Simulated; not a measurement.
Reactions of `[F][Ti]([Cl])([Cl])[Cl]`.

Calculated with an electronic-structure code (gas phase, PBE0-D4/def2-TZVP geometries, no zero-point term in ΔE). CBS: MP2 limit from def2 TZ/QZ plus the TZ coupled-cluster correction, frozen cores. This one scheme is used for every species. DFT in def2-TZVPP. For Br, Ga, Se, Ti outer-core shells are correlated without core-valence functions, which leaves a few kJ/mol of doubt a bond. Scalar relativity is left out up to krypton. One conformer a species, not always the lowest. Close contacts that the SMILES don't draw, and that count in the energies: S···Ga 2.77 Å in `[F][GaH][CH2]S`.

```
                                                                                                                                                       reaction  B2PLYP (kJ/mol)
                                                                                               `[F][Ti]([Cl])([Cl])[Cl]` + H–F → `[F][Ti]([F])([Cl])[Cl]` + HCl              -18
                                                                          `[F][Ti]([Cl])([Cl])[Cl]` + `C=CS[SiH2]C` → `C[SiH2][S][Ti]([Cl])([Cl])[Cl]` + `C=CF`               75
                                                                                  `[F][Ti]([Cl])([Cl])[Cl]` + `C[Si]Br` → `[Cl][Ti]([Cl])([Cl])[Br]` + `C[Si]F`              -25
  `[F][Ti]([Cl])([Cl])[Cl]` + `CC1=CC(C(F)(F)F)=[O+][Ti-]([F])([Cl])([Cl])[O]1` → `CC1=CC(C(F)(F)F)=[O+][Ti-]([Cl])([Cl])([Cl])[O]1` + `[F][Ti]([F])([Cl])[Cl]`                0
                                                                                   `[F][Ti]([Cl])([Cl])[Cl]` + `CB(C)S` → `[F][Ti]([SH])([Cl])[Cl]` + `CB(C)Cl`               41
`[F][Ti]([Cl])([Cl])[Cl]` + `CC1=CC(C(F)(F)F)=[O+][Ti-]([OH])([Cl])([Cl])[O]1` → `CC1=CC(C(F)(F)F)=[O+][Ti-]([F])([Cl])([Cl])[O]1` + `[OH][Ti]([Cl])([Cl])[Cl]`               -2
                                                                                             `[F][Ti]([Cl])([Cl])[Cl]` + H₂S → `[SH][Ti]([Cl])([Cl])[Cl]` + H–F               69
                                                                                       `[F][Ti]([Cl])([Cl])[Cl]` + `C[SeH]` → `C[Se][Ti]([Cl])([Cl])[Cl]` + H–F               50
                                                                   `[F][Ti]([Cl])([Cl])[Cl]` + `[F][GaH][CH2]S` → `[SH][Ti]([Cl])([Cl])[Cl]` + `F[CH2][GaH][F]`              120
                                                                                             `[F][Ti]([Cl])([Cl])[Cl]` + HBr → `[Cl][Ti]([Cl])([Cl])[Br]` + H–F               11
```

**Question.** Give the CCSD(T)/CBS values in the same order. (Best estimate.)

**Answer.** The program gave: -9, 69, -26, 0, 41, -1, 58, 36, 126, 1 kJ/mol.

Largest T1 diagnostic: 0.026, for `[SH][Ti]([Cl])([Cl])[Cl]`, so its coupled-cluster energy is less sure.

Wall-clock times of runs on species here (2 to 19 atoms): PBE0-D4/def2-TZVPP single point (24 runs), 0.15 to 12 s each on 2 to 11 threads, plus one NVIDIA H100 GPU for 5 of the runs; PBE0-D4/def2-TZVP relaxation (24 runs), 0.6 to 75 s each on 2 to 11 threads, plus one NVIDIA H100 GPU for 5 of the runs; CCSD(T)/def2-TZVPP single point (24 runs), 0.25 s to 4.4 min each on 2 to 11 threads, plus one NVIDIA H100 GPU for 5 of the runs; PBE0-D4/def2-TZVP vibrational analysis (21 runs), 1.2 s to 3.7 min each on 2 to 4 threads, plus one NVIDIA H100 GPU for 2 of the runs. They ran on various AMD EPYC, Arm Neoverse and Intel Xeon processors (where recorded). Some hosts and some GPUs were shared with other jobs. The program was a development build.
